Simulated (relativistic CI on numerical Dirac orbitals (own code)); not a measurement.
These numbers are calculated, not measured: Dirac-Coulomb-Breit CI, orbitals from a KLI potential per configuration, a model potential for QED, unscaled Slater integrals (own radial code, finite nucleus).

The strongest absorption lines from the ground level of an ion, among the configurations computed and to levels below about 738 eV (vacuum wavelength in nm, gf): 2.4699 (5.5), 2.4927 (2.2), 2.5071 (1.1), 2.5120 (0.21), 2.6592 (0.85), 2.8772 (0.29), 2.8835 (0.39), 2.9231 (0.36).

Task: Which ion is it?
A. Cn73+
B. Sg65+
C. Sg67+
D. Sg69+

Result: C. Sg67+ has 39 electrons and the ground level 4s²4p⁶4d³ ²D3/2; the strongest line goes to 4s²4p⁶4d²4f ²F°5/2. The pattern of lines fixes the number of electrons, and along that sequence the line energies rise steadily with the charge (about as its square where n changes within one kind of shell, about linearly where n is kept but much faster in heavy ions where fine structure, which grows about as Z⁴, sets the gap, and irregularly where shells cross), which fixes Z. Configurations outside the model, such as inner-shell arrays, can give stronger lines. At this charge energies of transitions that change n are usually good to better than 1 %, and those within a shell (Δn = 0) to a few per cent.

LS names give the leading component of a level, which can be under half, so a name can repeat, a term be missing and a line seem to break the LS rules.

Time and hardware: the calculation behind this took 1.3 s of wall time on one thread of Intel Xeon 6975P-C (Granite Rapids). The host was shared with other jobs.
